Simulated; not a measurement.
Spin states of Al(Me)2(OSiH3), started from a rough parent molecule geometry. Each multiplicity (1, 3) was relaxed separately from this start (or a copy with other small noise):

```xyz
14

Al     0.0688     0.5276     0.2696
C      1.6099     1.6533    -0.2586
H      2.5960     1.1733    -0.0543
H      1.6137     2.6206     0.2313
H      1.5999     1.8727    -1.3798
C     -1.1532     0.7765     1.8465
H     -1.8117    -0.1016     1.9951
H     -1.8024     1.6656     1.6657
H     -0.6371     0.9647     2.7680
O     -0.1800    -0.9070    -0.6288
Si    -0.4237    -2.2705    -1.4762
H     -1.6529    -2.8948    -0.9381
H      0.7233    -3.1686    -1.2151
H     -0.5504    -1.9118    -2.8252
```

Charge 0. Energies are electronic, without zero-point terms. Runs at multiplicity 5 are not shown (unconverged, doubtful or too high), so this orders the listed states alone. The multiplicity alone is fixed; the spatial state is the one that the search reached.

Task: Which multiplicity is lowest with r2SCAN/def2-TZVP (unrestricted), and by how much?

Result: Singlet < triplet. The singlet lies lowest; the triplet follows 73.7 kcal/mol above it.

```json
[
 {"state": "singlet", "ΔE (kcal/mol)": "0.0", "<S²>": "0.00", "point group": "C1", "bonding": "same bonds, trigonal planar", "Hessian": "very flat minimum (lowest mode 13 cm⁻¹; its symmetry is not resolved)"},
 {"state": "triplet", "ΔE (kcal/mol)": "73.7", "<S²>": "2.01", "point group": "Cs", "bonding": "same bonds, pyramidal, angles summing to 299°", "Hessian": "minimum"}
]
```

- singlet: distances Al1–C2 1.944 Å, Al1–C6 1.946 Å, Al1–O10 1.697 Å; angles at Al1 117, 119, 125°.
- triplet: distances Al1–C2 2.128 Å, Al1–C6 2.126 Å, Al1–O10 1.715 Å; angles at Al1 85, 107, 107°.
